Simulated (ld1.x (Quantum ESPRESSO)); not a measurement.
**Nd PAW: all-electron and pseudo phase curves**

neodymium, PAW, made with ld1.x (Quantum ESPRESSO) 7.5 (Wu–Cohen, scalar-relativistic). Core [Xe], reference 4f4 5d0 6s0 6p0 (charge +2). Waves: 6s (bound, empty): rcut 2.80, rcutus 3.60 bohr; 6s channel at -0.5 Ry: rcut 2.80, rcutus 3.60 bohr; 6p (bound, empty): rcut 4.15, rcutus 4.35 bohr; 6p channel at 0.45 Ry: rcut 4.15, rcutus 4.35 bohr; 5d (bound, empty): rcut 3.35, rcutus 3.70 bohr; 5d channel at -0.6 Ry: rcut 3.35, rcutus 3.70 bohr; 4f (bound): rcut 1.45, rcutus 1.80 bohr; 4f channel at 0.2 Ry: rcut 1.45, rcutus 1.80 bohr. Local part: all-electron potential smoothed inside 2.65 bohr (lloc = -1). Core correction: Bessel-smoothed model core, default radius (core density twice the valence density). Augmentation charge: BESSEL, radius 1.50 bohr.

The phase is arctan(r·u′/u) with u = r·R(r), unwrapped; energies in Ry, scanned from -3 to 5 Ry. A pole is an energy at which the radial function vanishes at the test radius. The pseudo phase is shifted by a multiple of π to meet the all-electron one at the reference energy, and phase errors are pseudo minus all-electron; the curves can meet again beyond the range given. Levels narrower than the energy grid can be missing from the lists of poles. n/a: not evaluated, since a narrow level or a reset projector energy made the automatic matching unsafe.

Problem. For each channel, where are the poles, and over which energies does the pseudopotential scatter like the atom?

Solution.

```
channel  radius (bohr)  reference energy (Ry)  poles, all-electron       poles, pseudo  unbroken range about the reference energy with phases within 0.05 rad  phase error 1 Ry above the reference energy (rad)
      s           4.71                  -0.97          -0.64, 1.98  -0.65, -0.16, 2.47                                                             below -0.2                                             -3.099
      p           4.71                  -0.70          -0.10, 2.69  -0.17, -0.08, 2.60                                                                    n/a                                                n/a
      d           4.71                  -0.99    -0.92, 0.96, 3.99         -0.92, 1.77                                                             below -0.9                                             +0.416
      f           4.71                  -1.07           0.50, 2.66          0.50, 2.65                                                                    n/a                                                n/a
```

The ghost test of this file was not conclusive. Its overlap operator is not positive definite in a basis up to 400 Ry (lowest eigenvalue s -0.08, d -0.11), so the file is unfit for use: the generalised eigenproblem breaks down once the basis is large enough, and its test numbers describe a broken file.

Phases in the s channel:

```json
{"E (Ry)": "-3.00", "all-electron": "1.418", "pseudo": "1.418"}
{"E (Ry)": "-2.76", "all-electron": "1.407", "pseudo": "1.407"}
{"E (Ry)": "-2.52", "all-electron": "1.393", "pseudo": "1.393"}
{"E (Ry)": "-2.28", "all-electron": "1.375", "pseudo": "1.375"}
{"E (Ry)": "-2.04", "all-electron": "1.349", "pseudo": "1.350"}
{"E (Ry)": "-1.80", "all-electron": "1.310", "pseudo": "1.310"}
{"E (Ry)": "-1.56", "all-electron": "1.235", "pseudo": "1.236"}
{"E (Ry)": "-1.32", "all-electron": "1.029", "pseudo": "1.030"}
{"E (Ry)": "-1.08", "all-electron": "-0.361", "pseudo": "-0.360"}
{"E (Ry)": "-0.84", "all-electron": "-1.410", "pseudo": "-1.409"}
{"E (Ry)": "-0.60", "all-electron": "-1.593", "pseudo": "-1.593"}
{"E (Ry)": "-0.36", "all-electron": "-1.686", "pseudo": "-1.688"}
{"E (Ry)": "-0.12", "all-electron": "-1.775", "pseudo": "-4.868"}
{"E (Ry)": "0.12", "all-electron": "-1.913", "pseudo": "-4.998"}
{"E (Ry)": "0.36", "all-electron": "-2.288", "pseudo": "-5.222"}
{"E (Ry)": "0.60", "all-electron": "-3.639", "pseudo": "-5.993"}
{"E (Ry)": "0.84", "all-electron": "-4.335", "pseudo": "-7.193"}
{"E (Ry)": "1.08", "all-electron": "-4.521", "pseudo": "-7.545"}
{"E (Ry)": "1.32", "all-electron": "-4.605", "pseudo": "-7.674"}
{"E (Ry)": "1.56", "all-electron": "-4.655", "pseudo": "-7.741"}
{"E (Ry)": "1.80", "all-electron": "-4.691", "pseudo": "-7.783"}
{"E (Ry)": "2.04", "all-electron": "-4.720", "pseudo": "-7.814"}
{"E (Ry)": "2.28", "all-electron": "-4.747", "pseudo": "-7.838"}
{"E (Ry)": "2.52", "all-electron": "-4.774", "pseudo": "-7.858"}
{"E (Ry)": "2.76", "all-electron": "-4.806", "pseudo": "-7.876"}
{"E (Ry)": "3.00", "all-electron": "-4.849", "pseudo": "-7.894"}
{"E (Ry)": "3.24", "all-electron": "-4.919", "pseudo": "-7.913"}
{"E (Ry)": "3.48", "all-electron": "-5.072", "pseudo": "-7.934"}
{"E (Ry)": "3.72", "all-electron": "-5.682", "pseudo": "-7.960"}
{"E (Ry)": "3.96", "all-electron": "-7.199", "pseudo": "-7.995"}
{"E (Ry)": "4.20", "all-electron": "-7.572", "pseudo": "-8.046"}
{"E (Ry)": "4.44", "all-electron": "-7.687", "pseudo": "-8.140"}
{"E (Ry)": "4.68", "all-electron": "-7.744", "pseudo": "-8.370"}
{"E (Ry)": "4.92", "all-electron": "-7.779", "pseudo": "-9.285"}
```

Run time: the calculation behind this needed 2.3 s of wall time on one thread (processor not recorded).
